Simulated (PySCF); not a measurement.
PySCF (NMR shieldings with GIAOs, density fitting), isolated neutral molecules in closed-shell states, PBE0-D3(BJ)/def2-TZVP geometries kept fixed through all settings. Starting from PBE0/pcSseg-2, one thing was changed at a time: the functional to KT3, the functional to B97-2, the functional to wB97X-D.

Changes against PBE0/pcSseg-2 in 7 molecules:

```tsv
molecule	changed to	HOMO energy (eV)	mean 13C shielding (ppm)	mean 1H shielding (ppm)
O=Cc1ccoc1	KT3	+1.19	+9.2	+0.20
O=Cc1ccoc1	B97-2	+0.25	+2.3	+0.15
O=Cc1ccoc1	wB97X-D	-1.78	-1.4	+0.12
Fc1cccs1	KT3	+1.10	+8.5	+0.28
Fc1cccs1	B97-2	+0.26	+2.1	+0.16
Fc1cccs1	wB97X-D	-1.79	-1.8	+0.10
OCc1ccc(F)cc1	KT3	+1.07	+6.9	+0.27
OCc1ccc(F)cc1	B97-2	+0.25	+1.9	+0.15
OCc1ccc(F)cc1	wB97X-D	-1.74	-1.2	+0.11
FCOc1ccccc1	KT3	+1.03	+7.0	+0.27
FCOc1ccccc1	B97-2	+0.25	+1.9	+0.17
FCOc1ccccc1	wB97X-D	-1.73	-1.3	+0.11
C=C(Cl)C#N	KT3	+1.13	+8.3	+0.37
C=C(Cl)C#N	B97-2	+0.25	+2.0	+0.17
C=C(Cl)C#N	wB97X-D	-1.81	-1.0	+0.08
CCCCl	KT3	+1.27	-4.0	+0.05
CCCCl	B97-2	+0.26	-1.0	+0.10
CCCCl	wB97X-D	-1.91	+0.5	+0.14
CC(C)Cl	KT3	+1.26	-3.5	+0.05
CC(C)Cl	B97-2	+0.26	-0.8	+0.10
CC(C)Cl	wB97X-D	-1.91	+0.4	+0.13
```

For `C=C=N` the PBE0/pcSseg-2 run gave HOMO energy -6.97 eV, mean 13C shielding 66.6 ppm, mean 1H shielding 26.96 ppm. The changed runs lost their labels:

```tsv
run	HOMO energy (eV)	mean 13C shielding (ppm)	mean 1H shielding (ppm)
A	-8.80	65.0	27.03
B	-5.83	72.9	27.22
C	-6.71	67.7	27.10
```

Question: Which run belongs to which change?

Answer: A: wB97X-D; B: KT3; C: B97-2.

```json
{"run": "A", "change of HOMO energy (eV), here / mean of the others": "-1.83 / -1.81", "change of mean 13C shielding (ppm), here / mean of the others": "-1.6 / -0.8", "change of mean 1H shielding (ppm), here / mean of the others": "+0.07 / +0.11", "next best match": "B97-2"}
{"run": "B", "change of HOMO energy (eV), here / mean of the others": "+1.14 / +1.15", "change of mean 13C shielding (ppm), here / mean of the others": "+6.3 / +4.6", "change of mean 1H shielding (ppm), here / mean of the others": "+0.26 / +0.21", "next best match": "B97-2"}
{"run": "C", "change of HOMO energy (eV), here / mean of the others": "+0.26 / +0.25", "change of mean 13C shielding (ppm), here / mean of the others": "+1.1 / +1.2", "change of mean 1H shielding (ppm), here / mean of the others": "+0.14 / +0.14", "next best match": "KT3"}
```

Each run is given to the change whose mean effect on the other molecules lies nearest, every quantity measured in units of its scatter between molecules.

Question: Would one quantity have been enough? Give each run to the change with the nearest mean effect on that quantity alone.

Answer: HOMO energy: 3 of 3 runs rightly; mean 13C shielding: 3 of 3 runs rightly; mean 1H shielding: 3 of 3 runs rightly.

Only sets that this rule tells apart clearly are shown.

Wall time of the runs with 6 to 16 atoms in the input: B97-2/pcSseg-2 NMR shielding (8 runs), 4.8 s to 3.1 min each; PBE0/pcSseg-2 NMR shielding (8 runs), 6.2 s to 2.7 min each; wB97X-D/pcSseg-2 NMR shielding (8 runs), 6.2 s to 3.3 min each; KT3/pcSseg-2 NMR shielding (8 runs), 7.5 s to 3 min each. They ran on 1 to 2 threads of various AMD EPYC, Arm Neoverse and Intel Xeon processors. The times give a sense of scale, and aren't a controlled comparison. The hosts were shared, so the times are rough.
